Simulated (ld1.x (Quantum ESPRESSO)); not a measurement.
# Cutoff test, Nd, ultrasoft

```
Element                 : Nd
Generator               : ld1.x (Quantum ESPRESSO) 7.5
Type                    : ultrasoft
Functional              : PW91
Relativity              : scalar-relativistic
Frozen core             : [Kr] 4d10
Valence charge          : 14
Reference configuration : 4f4 5s2 5p6 5d0 6s1.75 6p0.25
Partial waves           : 5s (bound): rcut 1.95, rcutus 2.55 bohr; 6s (bound): rcut 1.95, rcutus 2.55 bohr; 5p (bound): rcut 2.25, rcutus 2.85 bohr; 6p (bound): rcut 2.25, rcutus 2.85 bohr; 5d (bound, empty): rcut 3.15, rcutus 3.85 bohr; 5d channel at 0.2 Ry: rcut 3.15, rcutus 3.85 bohr; 4f (bound): rcut 1.15, rcutus 1.35 bohr; 4f channel at 0.7 Ry: rcut 1.15, rcutus 1.35 bohr
Local potential         : all-electron potential smoothed inside 2.70 bohr (lloc = -2)
Core correction         : none
Augmentation charge     : PSQ, inside the norm-conserving radii
```

The pseudo-atom Hamiltonian at the reference potential is diagonalised in spherical Bessel functions j_l(qr) that vanish at 20 bohr, with q² up to the cutoff. All-electron valence levels (Ry): 5s -3.0012, 6s -0.2731, 5p -1.6496, 6p -0.1033, 5d -0.1614, 4f -0.1553.

Q: How do the lowest levels (Ry) of each channel move with the cutoff, and are there ghosts?

A:

```tsv
cutoff (Ry)	s #1	s #2	s #3	p #1	p #2	p #3	d #1	d #2	f #1	f #2	Σ f·Δε (mRy)
8	-2.9999	-0.2609	-0.0145	-1.6464	-0.0894	0.0370	-0.1613	0.0266	0.0738	0.1915	963.1
15	-3.0010	-0.2727	-0.0168	-1.6495	-0.1028	0.0302	-0.1614	0.0266	0.0738	0.1912	918.5
25	-3.0012	-0.2731	-0.0168	-1.6496	-0.1033	0.0300	-0.1614	0.0266	0.0737	0.1906	916.6
40	-3.0012	-0.2731	-0.0168	-1.6496	-0.1033	0.0300	-0.1614	0.0266	0.0732	0.1685	914.0
55	-3.0012	-0.2731	-0.0168	-1.6496	-0.1033	0.0300	-0.1614	0.0266	-0.1056	0.0743	199.0
80	-3.0012	-0.2731	-0.0168	-1.6496	-0.1033	0.0300	-0.1614	0.0266	-0.1538	0.0742	6.0
110	-3.0012	-0.2731	-0.0168	-1.6496	-0.1033	0.0300	-0.1614	0.0266	-0.1550	0.0742	1.5
160	-3.0012	-0.2731	-0.0168	-1.6496	-0.1033	0.0300	-0.1614	0.0266	-0.1553	0.0742	0.3
400	-3.0012	-0.2731	-0.0168	-1.6496	-0.1033	0.0300	-0.1614	0.0266	-0.1553	0.0742	0.0
```

Result: no extra level below or beside the all-electron valence levels (s, p, d, f tested); 10 mRy is reached at 80 Ry and 1 mRy at 120 Ry.

The calculation behind this took 4.7 s on one thread (processor not recorded).
